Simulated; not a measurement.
`[OH][InH][CH2][SiH3]` + `OC[SeH]` → `[OH][InH][OH]` + `[SiH3]CC[SeH]`  (redistribution)

Program: an electronic-structure code. Geometries: PBE0-D4/def2-TZVP. ΔE: electronic, gas phase. CCSD(T)/CBS is the MP2 limit (def2-TZVPP, def2-QZVPP) plus CCSD(T) − MP2 in def2-TZVPP, frozen cores. Functionals use def2-TZVPP. B3LYP here is the variant with VWN-RPA as its local correlation; programs differ in this. Elements past krypton have def2 core potentials. For In, Se outer-core shells are correlated without core-valence functions, which leaves a few kJ/mol of doubt a bond. Scalar relativity is left out up to krypton. Each species was taken in one conformer, which may not be the lowest.

```json
{"level": "B3LYP-D4", "ΔE (kJ/mol)": "-75.8"}
{"level": "ωB97X-V", "ΔE (kJ/mol)": "-77.9"}
{"level": "r2SCAN", "ΔE (kJ/mol)": "-75.0"}
{"level": "PBE0", "ΔE (kJ/mol)": "-70.9"}
{"level": "B3LYP", "ΔE (kJ/mol)": "-75.0"}
{"level": "HF/def2-TZVPP", "ΔE (kJ/mol)": "-79.6"}
{"level": "CCSD/def2-TZVPP", "ΔE (kJ/mol)": "-77.7"}
{"level": "SCS-MP2/def2-QZVPP", "ΔE (kJ/mol)": "-85.3"}
```

Task: What does CCSD(T)/CBS give? (An estimate is asked.)

Result: Computed: -81.1 kJ/mol. The listed levels differ from it by 5.3, 3.2, 6.1, 10.2, 6.1, 1.5, 3.4, -4.2 kJ/mol.

Largest T1 diagnostic among the species: 0.017.

CCSD(T)/CBS has its own doubt, a few kJ/mol and more with outer-core shells, so smaller differences from it don't rank the levels.

Wall times of runs on species here (6 to 12 atoms): PBE0-D4/def2-TZVPP single point (4 runs), 2.1 to 3.5 s each; CCSD(T)/def2-TZVPP single point (4 runs), 44 s to 3.7 min each. They ran on 2 to 4 threads of Arm Neoverse V1 or Arm Neoverse V2 (where recorded). Some hosts were shared, and the program was a development build.
